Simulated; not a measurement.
Gas-phase electronic energies from the program, PBE0-D4/def2-TZVP geometries. CCSD(T)/CBS adds triple-zeta CCSD(T) − MP2 to the extrapolated MP2 energy (def2 sets, frozen cores). This one scheme is used for every species. Functionals use def2-TZVPP. Each species was taken in one conformer, which may not be the lowest.

Consider the formal exchange of groups at a B–F bond: `FBO[SiH2][SiH3]` + CH₄ → `CBO[SiH2][SiH3]` + H–F.

`FBO[SiH2][SiH3]`:

Cartesian coordinates in Å:
```
F 1.143 1.804 0.273
B 1.880 0.977 -0.471
O 1.410 -0.233 -0.798
Si 0.011 -1.094 -0.506
Si -1.552 0.075 0.791
H 2.958 1.344 -0.830
H 0.422 -2.351 0.172
H -0.558 -1.437 -1.834
H -1.979 1.324 0.109
H -0.996 0.399 2.130
H -2.739 -0.808 0.964
```

CH₄:

```xyz
5

C     0.000    0.000    0.000
H     0.832    0.147    0.688
H    -0.886    0.500    0.390
H    -0.201   -1.066   -0.105
H     0.255    0.419   -0.973
```

`CBO[SiH2][SiH3]`:

Cartesian coordinates in Å:
```
C -0.770 1.884 0.389
B -0.173 1.004 1.537
O 0.667 -0.039 1.327
Si 1.336 -0.722 -0.030
Si -0.270 -1.912 -1.254
H -0.414 1.651 -0.618
H -0.574 2.943 0.589
H -1.862 1.788 0.396
H -0.457 1.224 2.686
H 1.957 0.328 -0.885
H 2.409 -1.631 0.444
H -1.340 -0.998 -1.738
H -0.891 -2.969 -0.413
H 0.381 -2.552 -2.430
```

H–F:

```xyz
2

F     0.423   -0.019    0.180
H    -0.423    0.019   -0.180
```

```json
{"species": "`FBO[SiH2][SiH3]`", "B2PLYP energy (Eh)": "-782.38524"}
{"species": "CH₄", "B2PLYP energy (Eh)": "-40.48716"}
{"species": "`CBO[SiH2][SiH3]`", "B2PLYP energy (Eh)": "-722.37139"}
{"species": "H–F", "B2PLYP energy (Eh)": "-100.43758"}
```

Question: Work out ΔE.

Answer: ΔE = (-722.37139) + (-100.43758) − (-782.38524) − (-40.48716) = 0.06343 Eh = +166.5 kJ/mol. CCSD(T)/CBS gives +153.7 kJ/mol.

Largest T1 diagnostic among the species: 0.013.

In def2-TZVPP, CCSD(T) changes the Hartree–Fock value by −21.7 kJ/mol (the triples alone add −1.9 kJ/mol) and MP2 changes it by −23.3 kJ/mol. The D4 term adds −6.7 kJ/mol with B3LYP and −4.0 kJ/mol with PBE0; it sums over pairs of atoms, weighted by their polarisabilities, and B3LYP, whose exchange is more repulsive, gets the larger term.

B3LYP here is the variant with VWN-RPA as its local correlation; programs differ in this.

Wall-clock times of runs on species here (2 to 14 atoms): PBE0-D4/def2-TZVPP single point (4 runs), 0.15 to 5.5 s each; PBE0-D4/def2-TZVP vibrational analysis (3 runs), 1.2 s to 4.1 min each; PBE0-D4/def2-TZVP relaxation (4 runs), 0.76 s to 3.9 min each; CCSD(T)/def2-TZVPP single point (4 runs), 0.25 s to 18 min each. They ran on 2 to 4 threads of Arm Neoverse V1 (where recorded). Some hosts were shared, and the program was a development build.
